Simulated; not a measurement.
Program: an electronic-structure code.

Input file:

```yaml
crystal:
  lattice:
    - [10.86, 0.0, 0.0]
    - [0.0, 10.86, 0.0]
    - [0.0, 0.0, 10.86]
  atoms:
    - { symbol: Si, position: [0.50125438, -0.00194036, 6.68e-06] }
    - { symbol: Si, position: [0.62422327, 0.12534138, 0.1244258] }
    - { symbol: Si, position: [0.74724106, 0.25376106, 0.00048928] }
    - { symbol: Si, position: [0.87524885, 0.37590193, 0.12483307] }
    - { symbol: Si, position: [0.74674447, -0.00485609, 0.24661208] }
    - { symbol: Si, position: [0.87153537, 0.12184465, 0.37302173] }
    - { symbol: Si, position: [0.00011369, 0.00463973, -0.00253472] }
    - { symbol: Si, position: [0.12856998, 0.12445152, 0.12456694] }
    - { symbol: Si, position: [0.2520656, 0.25126209, -0.0003415] }
    - { symbol: Si, position: [0.37410562, 0.37858109, 0.12826558] }
    - { symbol: Si, position: [0.5003383, 0.52313905, 0.02770668] }
    - { symbol: As, position: [0.74244048, 0.73850314, 0.01081227] }
    - { symbol: Si, position: [0.87760056, 0.87698519, 0.12064067] }
    - { symbol: Si, position: [0.2526179, -0.00362052, 0.25000492] }
    - { symbol: Si, position: [0.37573737, 0.12319872, 0.37473044] }
    - { symbol: Si, position: [0.49880348, 0.24969111, 0.24981566] }
    - { symbol: Si, position: [0.62369423, 0.37423647, 0.37513114] }
    - { symbol: Si, position: [0.75129512, 0.49618493, 0.25311184], spin: 0.15 }
    - { symbol: Si, position: [0.87521924, 0.62452375, 0.37341775] }
    - { symbol: Si, position: [0.50154196, -0.00572312, 0.49478176] }
    - { symbol: Si, position: [0.62551893, 0.12438648, 0.62498426] }
    - { symbol: Si, position: [0.74948235, 0.24917064, 0.50018133] }
    - { symbol: Si, position: [0.87152524, 0.37634158, 0.62752452] }
    - { symbol: Si, position: [0.75092881, -0.00021002, 0.74959409] }
    - { symbol: Si, position: [0.87285261, 0.12884711, 0.87385734] }
    - { symbol: Si, position: [-0.00069076, 0.50169756, -0.00070414] }
    - { symbol: Si, position: [0.12482983, 0.62498666, 0.12437329] }
    - { symbol: Si, position: [0.24537768, 0.75274495, -0.00337775] }
    - { symbol: Si, position: [0.37689129, 0.8691231, 0.12217065] }
    - { symbol: Si, position: [-0.00189603, 0.24636231, 0.2494234] }
    - { symbol: Si, position: [0.11933852, 0.3714409, 0.37794232] }
    - { symbol: Si, position: [0.24301956, 0.49622092, 0.25316226] }
    - { symbol: Si, position: [0.3740988, 0.62112155, 0.37080167] }
    - { symbol: Si, position: [0.50028741, 0.72171208, 0.22625451] }
    - { symbol: Si, position: [0.6202048, 0.85973313, 0.35981553] }
    - { symbol: Si, position: [-0.0006019, 0.0003328, 0.49835411] }
    - { symbol: Si, position: [0.12468774, 0.12502401, 0.62435177] }
    - { symbol: Si, position: [0.25009112, 0.24894586, 0.50043178] }
    - { symbol: Si, position: [0.37572693, 0.37466701, 0.6261886] }
    - { symbol: Si, position: [0.49880313, 0.49955668, 0.49966853] }
    - { symbol: Si, position: [0.62422319, 0.62493779, 0.6240308] }
    - { symbol: Si, position: [0.74721754, 0.74885007, 0.49558075] }
    - { symbol: Si, position: [0.8728047, 0.87550993, 0.62051095] }
    - { symbol: Si, position: [0.25103465, 0.00082357, 0.74856631] }
    - { symbol: Si, position: [0.37691335, 0.12516503, 0.87500169] }
    - { symbol: Si, position: [0.50156315, 0.25462119, 0.75509031] }
    - { symbol: Si, position: [0.62022915, 0.38957805, 0.88967018] }
    - { symbol: Si, position: [0.7467527, 0.50276048, 0.75423052] }
    - { symbol: Si, position: [0.87764999, 0.62872785, 0.8723535] }
    - { symbol: Si, position: [-0.00070062, 0.75006393, 0.24765786] }
    - { symbol: Si, position: [0.12466745, 0.87418163, 0.37411769] }
    - { symbol: Si, position: [-0.00192754, 0.49994722, 0.50299614] }
    - { symbol: Si, position: [0.12854832, 0.62482334, 0.62490675] }
    - { symbol: Si, position: [0.25205092, 0.74971062, 0.49809655] }
    - { symbol: Si, position: [0.37688117, 0.87436153, 0.62422362] }
    - { symbol: Si, position: [-0.00058008, 0.25103417, 0.74903446] }
    - { symbol: Si, position: [0.12470466, 0.37526521, 0.87519227] }
    - { symbol: Si, position: [0.25263053, 0.49942138, 0.75300706] }
    - { symbol: Si, position: [0.37695074, 0.62723112, 0.88028503] }
    - { symbol: Si, position: [0.50127429, 0.74938306, 0.7513051] }
    - { symbol: Si, position: [0.62813807, 0.87426664, 0.87512569] }
    - { symbol: Si, position: [0.00012126, 0.75193872, 0.74470503] }
    - { symbol: Si, position: [0.12203538, 0.87827331, 0.87110849] }
magnetization:
  spin_polarized: true
basis:
  ecutwfc: 420.0
kpoints:
  mp_grid: { grid: [1, 1, 1] }
hamiltonian:
  xc: pbe
  pseudopotentials: { kind: paw, paw: { folder: soft_1 } }
scf:
  occupations: { method: gaussian, width: 0.02 }
  lower_state_search: "off"
  max_iter: 63
neb:
  images: 3
  f_tol: 0.05
  max_iterations: 8
  order_check: false
  final_atoms:
    - { symbol: Si, position_ang: [0.50357457, -0.00425459, 0.00055643] }
    - { symbol: Si, position_ang: [0.62491302, 0.12411901, 0.12508698] }
    - { symbol: Si, position_ang: [0.74970347, 0.24923872, 0.00029653] }
    - { symbol: Si, position_ang: [0.87270229, 0.37610922, 0.12488617] }
    - { symbol: Si, position_ang: [0.74944357, -0.00425459, 0.24642543] }
    - { symbol: Si, position_ang: [0.87456989, 0.12372123, 0.37313337] }
    - { symbol: Si, position_ang: [-0.00057706, -0.00057706, -0.00080756] }
    - { symbol: Si, position_ang: [0.12518906, 0.12518906, 0.12453089] }
    - { symbol: Si, position_ang: [0.25001945, 0.25001945, 0.00021224] }
    - { symbol: Si, position_ang: [0.37452596, 0.37452596, 0.12666793] }
    - { symbol: Si, position_ang: [0.49991517, 0.49991517, 0.00361171] }
    - { symbol: As, position_ang: [0.63880184, 0.63880184, 0.11119816] }
    - { symbol: Si, position_ang: [0.87259173, 0.87259173, 0.11701924] }
    - { symbol: Si, position_ang: [0.24992187, -0.00120299, 0.24926797] }
    - { symbol: Si, position_ang: [0.37449725, 0.12380911, 0.37550275] }
    - { symbol: Si, position_ang: [0.49924012, 0.24840972, 0.25075988] }
    - { symbol: Si, position_ang: [0.62333207, 0.37452596, 0.37547404] }
    - { symbol: Si, position_ang: [0.74638829, 0.49991517, 0.25008483] }
    - { symbol: Si, position_ang: [0.87270229, 0.62511383, 0.37389078] }
    - { symbol: Si, position_ang: [0.50073203, -0.00120299, 0.50007813] }
    - { symbol: Si, position_ang: [0.62546911, 0.12518906, 0.62481094] }
    - { symbol: Si, position_ang: [0.74978776, 0.25001945, 0.49998055] }
    - { symbol: Si, position_ang: [0.87456989, 0.37686663, 0.62627877] }
    - { symbol: Si, position_ang: [0.75080756, -0.00057706, 0.75057706] }
    - { symbol: Si, position_ang: [0.87535464, 0.12572657, 0.87464536] }
    - { symbol: Si, position_ang: [-0.00425459, 0.50357457, 0.00055643] }
    - { symbol: Si, position_ang: [0.12411901, 0.62491302, 0.12508698] }
    - { symbol: Si, position_ang: [0.24923872, 0.74970347, 0.00029653] }
    - { symbol: Si, position_ang: [0.37610922, 0.87270229, 0.12488617] }
    - { symbol: Si, position_ang: [-0.00120299, 0.24992187, 0.24926797] }
    - { symbol: Si, position_ang: [0.12380911, 0.37449725, 0.37550275] }
    - { symbol: Si, position_ang: [0.24840972, 0.49924012, 0.25075988] }
    - { symbol: Si, position_ang: [0.37452596, 0.62333207, 0.37547404] }
    - { symbol: Si, position_ang: [0.49991517, 0.74638829, 0.25008483] }
    - { symbol: Si, position_ang: [0.62511383, 0.87270229, 0.37389078] }
    - { symbol: Si, position_ang: [-6.129e-05, -6.129e-05, 0.49906378] }
    - { symbol: Si, position_ang: [0.12523754, 0.12523754, 0.62476246] }
    - { symbol: Si, position_ang: [0.24973759, 0.24973759, 0.50026241] }
    - { symbol: Si, position_ang: [0.37449725, 0.37449725, 0.62619089] }
    - { symbol: Si, position_ang: [0.49924012, 0.49924012, 0.50159028] }
    - { symbol: Si, position_ang: [0.62491302, 0.62491302, 0.62588099] }
    - { symbol: Si, position_ang: [0.74970347, 0.74970347, 0.50076128] }
    - { symbol: Si, position_ang: [0.87535464, 0.87535464, 0.62427343] }
    - { symbol: Si, position_ang: [0.25093622, -6.129e-05, 0.75006129] }
    - { symbol: Si, position_ang: [0.37686663, 0.12372123, 0.87543011] }
    - { symbol: Si, position_ang: [0.50073203, 0.24992187, 0.75120299] }
    - { symbol: Si, position_ang: [0.62511383, 0.37610922, 0.87729771] }
    - { symbol: Si, position_ang: [0.74944357, 0.50357457, 0.75425459] }
    - { symbol: Si, position_ang: [0.87259173, 0.63298076, 0.87740827] }
    - { symbol: Si, position_ang: [-0.00425459, 0.74944357, 0.24642543] }
    - { symbol: Si, position_ang: [0.12372123, 0.87456989, 0.37313337] }
    - { symbol: Si, position_ang: [-0.00120299, 0.50073203, 0.50007813] }
    - { symbol: Si, position_ang: [0.12518906, 0.62546911, 0.62481094] }
    - { symbol: Si, position_ang: [0.25001945, 0.74978776, 0.49998055] }
    - { symbol: Si, position_ang: [0.37686663, 0.87456989, 0.62627877] }
    - { symbol: Si, position_ang: [-6.129e-05, 0.25093622, 0.75006129] }
    - { symbol: Si, position_ang: [0.12372123, 0.37686663, 0.87543011] }
    - { symbol: Si, position_ang: [0.24992187, 0.50073203, 0.75120299] }
    - { symbol: Si, position_ang: [0.37610922, 0.62511383, 0.87729771] }
    - { symbol: Si, position_ang: [0.50357457, 0.74944357, 0.75425459] }
    - { symbol: Si, position_ang: [0.63298076, 0.87259173, 0.87740827] }
    - { symbol: Si, position_ang: [-0.00057706, 0.75080756, 0.75057706] }
    - { symbol: Si, position_ang: [0.12572657, 0.87535464, 0.87464536] }
```

Launched with:

```bash
$ dft run input.yaml --threads 4 --pin off --max-ram 10240MiB --backend cpu --events-out ev --progress --plain --runs-dir out
```

Problem. Does this input run?

Solution. The input was rejected before any iteration.

```
Error: 63 input errors — fix all and re-run
  1. invalid value for `neb.final_atoms`: atom 0 takes position alone, and under basis.gaussian position_ang alone
  2. invalid value for `neb.final_atoms`: atom 1 takes position alone, and under basis.gaussian position_ang alone
  3. invalid value for `neb.final_atoms`: atom 2 takes position alone, and under basis.gaussian position_ang alone
  4. invalid value for `neb.final_atoms`: atom 3 takes position alone, and under basis.gaussian position_ang alone
  5. invalid value for `neb.final_atoms`: atom 4 takes position alone, and under basis.gaussian position_ang alone
  6. invalid value for `neb.final_atoms`: atom 5 takes position alone, and under basis.gaussian position_ang alone
  7. invalid value for `neb.final_atoms`: atom 6 takes position alone, and under basis.gaussian position_ang alone
[...]
 61. invalid value for `neb.final_atoms`: atom 60 takes position alone, and under basis.gaussian position_ang alone
 62. invalid value for `neb.final_atoms`: atom 61 takes position alone, and under basis.gaussian position_ang alone
 63. invalid value for `neb.final_atoms`: atom 62 takes position alone, and under basis.gaussian position_ang alone
```

Timing: the PBE path search behind this (63 atoms in its input) lasted 0.03 s of wall time on 4 threads of Arm Neoverse V1. The host was shared, so the time is rough. The program was a development build.
